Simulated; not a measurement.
The same path of CH₃BrN₂ (7 atoms, charge 0, multiplicity 1) was run 3 times with different band settings. The coordinate that changes most is the dihedral N1–C2–N3–H7.

Method: RKS PBE0-D4/def2-SVP.

Relaxed end points:

```xyz
7
Properties=species:S:1:pos:R:3
N -1.096 0.931 -0.442
C -0.386 -0.091 -0.268
N 0.840 -0.249 0.304
Br -1.038 -1.773 -0.937
H -0.661 1.771 -0.054
H 1.225 0.521 0.837
H 1.178 -1.177 0.513
```

```xyz
7
Properties=species:S:1:pos:R:3
N -1.018 0.955 -0.562
C -0.377 -0.089 -0.282
N 0.682 -0.299 0.548
Br -0.945 -1.743 -1.081
H -0.640 1.777 -0.085
H 1.179 -1.177 0.510
H 1.179 0.507 0.907
```

Common settings: spring 5.0 eV/Å²; optimiser quadratic models (default); start path IDPP; force threshold 0.05 eV/Å; end points relaxed.

| run | movable images | climbing image | iteration limit |
| --- | --- | --- | --- |
| 1 | 7 | yes | 54 |
| 2 | 3 | yes | 60 |
| 3 | 8 | no | 60 |

Task: What does each run give, and how far can it be trusted?

Result: Run 1: converged after 19 iterations, highest image 0.313 eV above the first end. A vibrational analysis at the climbing image gives one clearly imaginary mode, 240i cm⁻¹: a first-order saddle point.
Run 2: converged after 14 iterations, highest image 0.313 eV above the first end. Another band between the same ends (7 images) ends at a top of the same energy, where a vibrational analysis finds 1 clearly imaginary mode. So few images can step over the top or miss a turn of the path.
Run 3: converged after 13 iterations, highest image 0.306 eV above the first end. No image climbed, so the highest image needn't sit at the top of the path.

Wall time of the runs: PBE0-D4/def2-SVP relaxation (2 runs, 7 atoms), 36 to 38 s each; PBE0-D4/def2-SVP vibrational analysis, 2 min; PBE0-D4/def2-SVP path search (3 runs, 7 atoms), 2.9 to 8.5 min each. They ran on one thread of Intel Xeon at 2.7 GHz. Launch command: `dft run input.yaml --threads 1 --pin off --max-ram 2048MiB --backend cpu --events-out ev --progress --plain --runs-dir out`. This isn't a like-for-like benchmark. The hosts were shared, so the times are rough. The program was a development build.
